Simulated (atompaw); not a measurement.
## Pseudopotential generation for chromium: PAW (atompaw), PBE, scalar-relativistic.

atompaw 4.2.0.5 input, output lines left out:

```
Cr 24
GGA-PBE scalarrelativistic loggrid 1500 logderivrange -6 5 276
4 4 3 0 0 0
4 1 0
3 2 4
0 0 0
c
c
c
v
c
v
v
v
2
2.20 2.15 1.80 1.15
y
1.25
n
n
y
0.15
n
custom rrkj gramschmidtortho besselshape
bessel
2.20
2.20
1.50
1.75
2.20
2.20
```

All-electron outer shells of the reference configuration (PBE, scalar-relativistic, ld1.x):

| shell | level (eV) | outermost node (bohr) | outermost maximum (bohr) |
| --- | --- | --- | --- |
| 2p | -565.11 | – | 0.20 |
| 3s | -77.96 | 0.36 | 0.78 |
| 3p | -49.27 | 0.33 | 0.80 |
| 3d | -5.99 | – | 0.82 |
| 4s | -4.91 | 1.11 | 2.64 |
| 4p | -1.41 | 1.23 | 3.52 |

**Question.** Does the generator finish with these settings?

**Answer.** Yes, a potential is produced.

**Question.** Estimate the cutoffs (Ry, on a coarse ladder) from which the occupation-weighted sum of valence levels, in a spherical-Bessel basis at the reference potential, stays within 10 and 1 mRy of its value at 400 Ry.

**Answer.** 35 Ry and 70 Ry.

**Question.** What does a ghost test show?

**Answer.** No extra level below or beside the all-electron valence levels (s, p, d, f tested).

**Question.** Is the overlap operator S = 1 + Σ q|β⟩⟨β| positive definite (Bessel basis up to 400 Ry)?

**Answer.** Yes: its lowest eigenvalue is 0.10 (p channel).

**Question.** Which valence shell sets the plane-wave cutoff?

**Answer.** 3p: its level needs 40 Ry to come within 1 mRy, against 21 Ry for 3d.

Time and hardware: the atompaw run behind this took 6.1 s of wall time on one thread (processor not recorded).
